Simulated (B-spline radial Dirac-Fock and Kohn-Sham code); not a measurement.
## Og 7s: cross section and angular parameters

System: atomic oganesson, configuration [Rn] 5f14 6d10 7s2 7p6 (predicted ground configuration); threshold 30.85 eV (orbital energy of the model). Method: Dirac-Hartree-Slater photoionisation with a Latter tail; cross sections with all multipoles, angular parameters from the dipole term and its interference with E2. Computed with an atomic code on a B-spline grid.

For linearly polarised light dσ/dΩ = σ/(4π) [1 + β P₂(cos θ) + (δ + γ cos²θ) sin θ cos φ], with θ from the polarisation vector and φ the angle between the beam and the projection of the electron momentum on the plane normal to the polarisation.

```
hν (eV)  σ (kb)       β       γ
   57.5     762   0.453   0.165
   59.7     696   0.425   0.165
     60     687   0.421   0.165
   86.1     279   0.114   0.141
    100     197   0.003   0.120
    130     110  -0.157   0.081
    144    87.7  -0.218   0.065
    176    56.7  -0.331   0.029
    194    46.0  -0.376   0.012
    216    36.7  -0.417  -0.005
    218    36.0  -0.420  -0.006
    293    19.6  -0.499  -0.039
    400    10.5  -0.522  -0.044
    482       ?       ?       ?
    532    6.07  -0.489  -0.008
    751    3.19  -0.387   0.094
   1150    1.48  -0.182   0.319
 1486.9   0.946  -0.035   0.490
   2020   0.559   0.155   0.707
   2560   0.375   0.308   0.878
   2690   0.345   0.339   0.911
 2984.4   0.289   0.403   0.978
   5830  0.0937   0.772   1.177
   6000  0.0893   0.787   1.176
   7460  0.0621   0.896   1.142
   8500  0.0498   0.957   1.093
 9251.7  0.0430   0.993   1.048
  11300  0.0304   1.072   0.906
  12000  0.0273   1.094   0.855
  13500  0.0222   1.136   0.747
```

Q: Give the values at 482 eV.

A: σ = 7.33 kb, β = -0.506, γ = -0.025.
